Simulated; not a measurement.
Method: scalar-relativistic Kohn-Sham, LDA (Slater exchange, Perdew-Wang correlation), spin-unpolarised, spherical densities, finite nucleus; Fermi nuclear charge, rms radius of each element as measured or else 0.836 A^(1/3) + 0.57 fm; computed with a radial shooting solver on a logarithmic mesh with Libxc functionals. Response by self-consistent Sternheimer equations with the Hartree and adiabatic LDA kernel, the relativistic mass of each level held fixed and spin-orbit coupling left out. For heavy and open-shell atoms this level of theory can miss by tens of per cent. Estimate the static dipole polarisabilities of Cf+ ([Rn] 5f10 7s1) and At ([Hg] 6p5) and the C6 coefficients of the three pairs.

Answer. alpha = 49.46 and 41.53 bohr^3; C6 = 442.4 (Cf+-Cf+), 469.0 (Cf+-At), 515.0 (At-At) hartree bohr^6.

Of two timed runs behind this, the shorter took 1.9 s of wall time and the longer 2.2 s, on one thread (processor not recorded).
